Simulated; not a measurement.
Values are calculated unless marked as measured or tabulated.
Q: Neutral protactinium: order these configurations by energy. Code: a radial shooting solver on a logarithmic mesh with Libxc functionals. Model: Dirac Kohn-Sham, BLYP, spin-unpolarised, spherical densities, finite nucleus; Fermi nuclear charge, rms radius of each element as measured or else 0.836 A^(1/3) + 0.57 fm. Sub-shells are occupied by j as written (lower j first in brackets). [Rn] 5f(5/2: 1, 7/2: 0) 6d(3/2: 1, 5/2: 0) 7s2 7p(1/2: 1, 3/2: 0); [Rn] 5f(5/2: 1, 7/2: 0) 6d(3/2: 2, 5/2: 0) 7s2; [Rn] 5f(5/2: 2, 7/2: 0) 6d(3/2: 1, 5/2: 0) 7s2; [Rn] 5f(5/2: 2, 7/2: 0) 7s2 7p(1/2: 1, 3/2: 0); [Rn] 5f(5/2: 3, 7/2: 0) 7s2.

A: From the lowest, in eV above it: [Rn] 5f(5/2: 2, 7/2: 0) 6d(3/2: 1, 5/2: 0) 7s2 0.000; [Rn] 5f(5/2: 1, 7/2: 0) 6d(3/2: 2, 5/2: 0) 7s2 0.743; [Rn] 5f(5/2: 3, 7/2: 0) 7s2 1.025; [Rn] 5f(5/2: 2, 7/2: 0) 7s2 7p(1/2: 1, 3/2: 0) 1.318; [Rn] 5f(5/2: 1, 7/2: 0) 6d(3/2: 1, 5/2: 0) 7s2 7p(1/2: 1, 3/2: 0) 2.726.

Run times: 5 timed runs behind this took 0.2 to 3.8 s of wall time each (median 0.21 s), on one thread (processor not recorded).
